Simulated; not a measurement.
All-electron atom: the radium ion Ra4+ in [Hg] 6p4.

All-electron calculation, scalar-relativistic Kohn-Sham, SCAN, spin-polarised, spherical densities, finite nucleus; open shells are filled with parallel spins first (spin-orbit coupling, left out, can overturn this in heavy ions); meta-GGA in the generalised Kohn-Sham scheme; Fermi nuclear charge, rms radius 5.7211 fm. Program: a radial shooting solver on a logarithmic mesh with Libxc functionals.

Energy parts (Ry):
| part | energy |
|---|---|
| total | -49926.7251 |
| kinetic | 57662.7565 |
| electron-nucleus | -125285.0028 |
| Hartree | 18568.8311 |
| exchange-correlation | -873.3099 |

Orbitals (lengths in bohr, moments of r in powers of bohr):
orbital,occ.,eigenvalue (Ry),<r>
1s up,1,-7664.102,0.01456
1s down,1,-7664.097,0.01456
2s up,1,-1413.321,0.06118
2s down,1,-1413.318,0.06118
2p up,3,-1191.492,0.05639
2p down,3,-1191.487,0.05639
3s up,1,-353.7877,0.1577
3s down,1,-353.7837,0.1577
3p up,3,-291.1719,0.1610
3p down,3,-291.1673,0.1610
3d up,5,-232.8341,0.1464
3d down,5,-232.8288,0.1464
4s up,1,-89.46007,0.3437
4s down,1,-89.45479,0.3437
4p up,3,-68.88544,0.3683
4p down,3,-68.88071,0.3683
4d up,5,-46.78252,0.3841
4d down,5,-46.77584,0.3840
4f up,7,-22.98588,0.3877
4f down,7,-22.97649,0.3877
5s up,1,-20.82532,0.7324
5s down,1,-20.82236,0.7331
5p up,3,-14.68903,0.8246
5p down,3,-14.69171,0.8246
5d up,5,-7.89656,0.9925
5d down,5,-7.88034,0.9880
6s up,1,-5.27118,1.637
6s down,1,-5.09427,1.620
6p up,3,-3.77598,1.928
6p down,1,-3.59774,1.941

The highest occupied level is 6p down at -48.950 eV. The density falls to 0.001 e/bohr^3 at r = 3.54 bohr. The spin density at the nucleus is -19.29 e/bohr^3 (1s -1.14, 2s 0.46, 3s 2.35, 4s 3.73, 5s 11.97, 6s -36.67). For comparison, the ionisation energy in NIST's Atomic Spectra Database is 53 eV (theoretical). In exact Kohn-Sham theory the highest level is minus the ionisation energy, but local and semilocal functionals leave it too shallow, through self-interaction and a potential that decays too fast; potentials with the right tail come closer. Summed over all electrons, <r^2> = 45.34 bohr^2, which gives a Langevin (diamagnetic) susceptibility term of -35.9 x 10^-6 cm^3/mol. Spin moment in Bohr magnetons: 2. The electron density at the nucleus is 4.846e+06 e/bohr^3 (large components only).

Empty levels of this run are not shown, since the potential may be unsettled where no density lies.

The calculation behind this needed 0.51 s (wall time) on one thread (processor not recorded).
